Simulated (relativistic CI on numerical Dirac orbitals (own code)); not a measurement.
Method of calculation: Dirac-Coulomb-Breit CI, KLI orbitals optimised for each configuration, QED by a radiative potential, unscaled Slater integrals (own radial code, finite nucleus).

The strongest absorption lines from the ground level of an ion, among the configurations computed and to levels below about 4790 eV (vacuum wavelength in Å, gf): 7.5670 (0.0023), 7.5905 (0.0024), 10.780 (1.6), 10.958 (0.011), 10.999 (1.8), 11.285 (0.014), 11.559 (0.0021), 11.621 (0.44).

(1) Which ion is it?
A. Cf74+
B. Cn90+
C. Db81+
D. Cn88+

Results:

(1) D. Cn88+ has 24 electrons and the ground level 3s2.3p6.3d6 3F_4; the strongest line goes to 3s2.3p5.3d7 3F°_4. The pattern of lines fixes the number of electrons, and along that sequence the line energies rise steadily with the charge (about as its square where n changes within one kind of shell, about linearly where n is kept but much faster in heavy ions where fine structure, which grows about as Z⁴, sets the gap, and irregularly where shells cross), which fixes Z. Configurations outside the model, such as inner-shell arrays, can give stronger lines. At this charge energies of transitions that change n are usually good to better than 1 %, and those within a shell (Δn = 0) to a few per cent.

LS names give the leading component of a level, which can be under half, so a name can repeat, a term be missing and a line seem to break the LS rules.

The run behind this took 3.3 s (wall time) on one thread (processor not recorded).
